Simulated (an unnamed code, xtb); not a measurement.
GFN2-xTB against PBE0-D3(BJ) for [Cu(NH3)4]2+, multiplicity 2. Each level is taken at its own relaxed geometries (xtb for GFN2-xTB; the unnamed code for the rest; where no basis is named, def2-TZVP; DFT functionals carry a dispersion term only where D3 is named).

The structure compared is the lowest at PBE0-D3(BJ) among those that both levels reach and that pass the checks made (modes over 15 cm⁻¹, clear bonding, no singlet with degenerate open orbitals and, where defined, T1 under 0.022 for singlets or 0.03 for open shells and <S²> within 0.1 of the pure value). Its geometry at PBE0-D3(BJ):

```xyz
17

Cu    -0.0001     0.0000     0.0000
N     -1.1930     1.6426     0.2622
H     -0.7165     2.4083     0.7372
H     -2.0171     1.4488     0.8298
H     -1.5430     2.0325    -0.6129
N     -1.6228    -1.2213    -0.2551
H     -2.3575    -0.7940    -0.8177
H     -2.0665    -1.4934     0.6220
H     -1.3937    -2.0919    -0.7331
N      1.2032    -1.5862     0.4752
H      1.5292    -2.1054    -0.3399
H      0.7419    -2.2697     1.0742
H      2.0425    -1.3102     0.9833
N      1.6125     1.1648    -0.4822
H      1.3686     1.9537    -1.0797
H      2.3319     0.6555    -0.9941
H      2.0800     1.5654     0.3309
```
Charge +2, spin multiplicity 2.

```
quantity                               GFN2-xTB  PBE0-D3(BJ)  GFN2-xTB − PBE0-D3(BJ)
-------------------------------------  --------  -----------  ----------------------
mean N–Cu bond (Å)                        2.063        2.047                  +0.016
mean N–H bond (Å)                         1.021        1.019                  +0.001
highest mode (cm⁻¹)                        3382         3546                    -164
harmonic zero-point energy (kcal/mol)     92.37        98.64                   -6.27
```

The ab initio and DFT runs are unrestricted. Only some starts were tried; other isomers or loose complexes may lie lower. Modes are matched by rank, not by symmetry. 

PBE0-D3(BJ) is itself an approximate functional, so these are differences between two approximations. Differences are taken before rounding.
Like structures have the same bonds, angles within 12° and torsions within 30°; open shells and d-metal species must also agree within 0.045 Å and 12 % in the top mode, and such a diatomic may not be both longer by over 0.015 Å and stiffer by over 3 % at one level, to screen out the grossest mismatches of electronic state.
The multiplicity was held at 2; other spin states were not compared, and one may lie lower.
GFN2-xTB: This xTB method has no spin polarisation; the multiplicity only sets the occupations.
Bonds are judged by distance (1.2 times the sum of covalent radii, 1.32 for bridging hydrogen, 1.5 where pieces are held stiffly; atoms across a flat four-ring of two O, N, S or halogen bridges, and doubly bridged s-block atoms, are not joined).
